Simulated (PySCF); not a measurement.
Question: Write Cartesian coordinates for InChI=1S/C2H5N3Si/c6-5-1-3-4-2-5/h1-2H,6H3 as optimised with PBE0-D3(BJ)/def2-SVP.

Answer: 
```
atom  x, y, z in Å
Si1   -1.612    0.250    0.168
N2     0.144   -0.014    0.008
C3     1.089    0.811   -0.553
N4     2.266    0.256   -0.541
N5     2.134   -0.972    0.033
C6     0.881   -1.123    0.351
H7    -1.810    1.715    0.327
H8    -2.316   -0.245   -1.047
H9    -2.051   -0.504    1.371
H10    0.861    1.803   -0.943
H11    0.452   -2.000    0.835
```

Orientation and origin are arbitrary. Atoms count from 1 in this order. The C–N distances run from 1.302 Å (C3–N4, aromatic) to 1.374 Å (N2–C6, aromatic), a spread of 0.072 Å. Si1 (SiH3 silicon) is tetrahedral (angles from 106.7° to 111.9°). The 6 heavy atoms lie in one plane (0.014 Å rms). N2 (pyrrole-type nitrogen) is planar (angles 128.7°, 128.7° and 102.6°, sum 359.9°, 0.02 Å off the plane of its three neighbours).

Bonds between heavy atoms (Å): Si1–N2 1.783, N2–C3 1.374, C3–N4 1.302, N4–N5 1.362, N5–C6 1.302, N2–C6 1.374.

Method used: PBE0-D3(BJ)/def2-SVP geometry optimisation, gas phase in PySCF 2.14.0.

Point group: Cs (tolerance 0.08 Å). Whether it is a minimum is left open (no frequencies).

On an Arm Neoverse V1 with one thread, shared host with 32 logical CPUs at a one-minute load of 50, this took 52 s wall and 0.46 GiB of memory at its peak. These figures are those of the optimisation.
